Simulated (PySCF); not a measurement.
Species: C6H13BF2.
SMILES with atom numbers: `[CH3:1][C@H:2]([B:3]([F:4])[F:5])[C:6]([CH3:7])([CH3:8])[CH3:9]` (hydrogens: H10, H11, H12 on C1; H13 on C2; H14, H15, H16 on C7; H17, H18, H19 on C8; H20, H21, H22 on C9)

Level of theory: PySCF, PBE0-D3(BJ)/def2-SVP geometry optimisation, gas phase.

(1) Give the optimised bond lengths and angles.

## Answers

(1) 
```tsv
bond	length (Å)
C1–C2	1.531
C2–B3	1.568
B3–F4, B3–F5	1.325
C2–C6	1.563
C6–C7, C6–C8, C6–C9	1.531
C1–H10, C1–H11, C1–H12	1.101
C2–H13	1.104
C7–H14 and 8 like bonds	1.101
```

Bonds in one row agree within 0.01 Å and their mean is given. A selection of angles:
```tsv
angle	degrees
C2–C1–H10	110.9
H10–C1–H11	107.0
C1–C2–B3	110.3
C1–C2–C6	114.9
C1–C2–H13	108.6
B3–C2–C6	110.3
B3–C2–H13	106.3
C6–C2–H13	105.9
C2–B3–F4	122.1
F4–B3–F5	115.5
C2–C6–C7	109.6
C2–C6–C8	111.5
C7–C6–C8	109.3
C6–C7–H14	110.5
H14–C7–H15	107.3
C6–C8–H17	110.2
```

Torsions: C1–C2–B3–F4 -48° (synclinal); C1–C2–C6–C7 -67° (synclinal).

B3 (three-coordinate boron) is planar (angles 122.4°, 122.1° and 115.5°, sum 360.0°, 0.00 Å off the plane of its three neighbours). Of the pairs four or more bonds apart, H12···H15 is among the closest relative to their van der Waals radii: 2.18 Å, 91 % of the sum of Bondi's values. The 5 C–C bonds span 1.530 Å (C6–C7, drawn single) to 1.563 Å (C2–C6, drawn single), a spread of 0.033 Å.

Point group: C1 (no symmetry element, even within 0.4 Å). No frequency check. The numbers are those of one conformer.

The PBE0-D3(BJ)/def2-SVP geometry optimisation behind this (22 atoms in its input) took 3.7 min on one thread (processor not recorded).
